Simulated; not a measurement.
Results of a calculation; reference values are marked as such.
Th I, configuration [Rn] 6d2 7s2.

Level of theory: Dirac Kohn-Sham, PBE, spin-unpolarised, spherical densities, finite nucleus; open shells fill j = l - 1/2 first; Fermi nuclear charge, rms radius 5.7848 fm (a radial shooting solver on a logarithmic mesh with Libxc functionals).

Energy parts (hartree):
part                       energy
total                 -26522.1397
kinetic                32072.0100
electron-nucleus      -68064.1835
Hartree                 9929.3545
exchange-correlation    -459.3207

Orbitals (lengths in bohr, moments of r in powers of bohr; r(max) is where P^2 peaks; r(90%) holds 90 % of the orbital's charge):
| orbital | occ. | eigenvalue (hartree) | r(90%) | r(max) | <r^4> | small-component weight |
|---|---|---|---|---|---|---|
| 1s1/2 | 2 | -4030.074 | 0.0261 | 0.008453 | 2.205e-07 | 1.21e-01 |
| 2s1/2 | 2 | -746.5561 | 0.0924 | 0.05021 | 0.00003025 | 2.84e-02 |
| 2p1/2 | 2 | -720.0232 | 0.0801 | 0.03602 | 0.00001738 | 2.85e-02 |
| 2p3/2 | 4 | -593.8794 | 0.0933 | 0.04469 | 0.00003171 | 2.43e-02 |
| 3s1/2 | 2 | -187.0657 | 0.225 | 0.1416 | 0.001078 | 9.71e-03 |
| 3p1/2 | 2 | -174.8625 | 0.216 | 0.1312 | 0.0009164 | 9.67e-03 |
| 3p3/2 | 4 | -145.9726 | 0.241 | 0.1484 | 0.001421 | 8.44e-03 |
| 3d3/2 | 4 | -126.2426 | 0.216 | 0.1144 | 0.0009056 | 8.33e-03 |
| 3d5/2 | 6 | -120.3129 | 0.223 | 0.1190 | 0.001028 | 8.02e-03 |
| 4s1/2 | 2 | -47.01007 | 0.475 | 0.3156 | 0.02218 | 3.49e-03 |
| 4p1/2 | 2 | -41.52166 | 0.479 | 0.3117 | 0.02270 | 3.39e-03 |
| 4p3/2 | 4 | -34.07651 | 0.529 | 0.3455 | 0.03397 | 2.92e-03 |
| 4d3/2 | 4 | -25.22274 | 0.540 | 0.3337 | 0.03627 | 2.71e-03 |
| 4d5/2 | 6 | -23.84528 | 0.556 | 0.3436 | 0.04061 | 2.59e-03 |
| 4f5/2 | 6 | -12.23371 | 0.572 | 0.2942 | 0.04570 | 2.25e-03 |
| 4f7/2 | 8 | -11.88256 | 0.580 | 0.2985 | 0.04832 | 2.20e-03 |
| 5s1/2 | 2 | -10.33558 | 0.987 | 0.6612 | 0.4179 | 1.09e-03 |
| 5p1/2 | 2 | -8.24233 | 1.04 | 0.6821 | 0.5092 | 9.98e-04 |
| 5p3/2 | 4 | -6.53736 | 1.15 | 0.7538 | 0.7680 | 8.41e-04 |
| 5d3/2 | 4 | -3.46195 | 1.33 | 0.8216 | 1.363 | 6.56e-04 |
| 5d5/2 | 6 | -3.21086 | 1.37 | 0.8455 | 1.543 | 6.22e-04 |
| 6s1/2 | 2 | -1.66467 | 2.18 | 1.416 | 10.01 | 2.67e-04 |
| 6p1/2 | 2 | -1.06196 | 2.47 | 1.548 | 16.40 | 2.13e-04 |
| 6p3/2 | 4 | -0.77534 | 2.81 | 1.734 | 27.36 | 1.67e-04 |
| 7s1/2 | 2 | -0.15899 | 5.97 | 3.544 | 549.8 | 3.69e-05 |
| 6d3/2 | 2 | -0.11992 | 4.79 | 2.379 | 235.2 | 6.75e-05 |
| 6d5/2 | 0 | -0.10117 | 5.09 | 2.491 | 302.3 | 6.02e-05 |
| 7p1/2 | 0 | -0.06097 | 8.05 | 4.441 | 1811 | 2.01e-05 |
| 7p3/2 | 0 | -0.03973 | 9.42 | 5.132 | 3413 | 1.46e-05 |

The highest occupied level is 6d3/2 at -3.263 eV. Summed over all electrons, <r^2> = 109.8 bohr^2, which gives a Langevin (diamagnetic) susceptibility term of -87 x 10^-6 cm^3/mol.

The calculation behind this took 0.18 s (wall time) on one thread (processor not recorded).
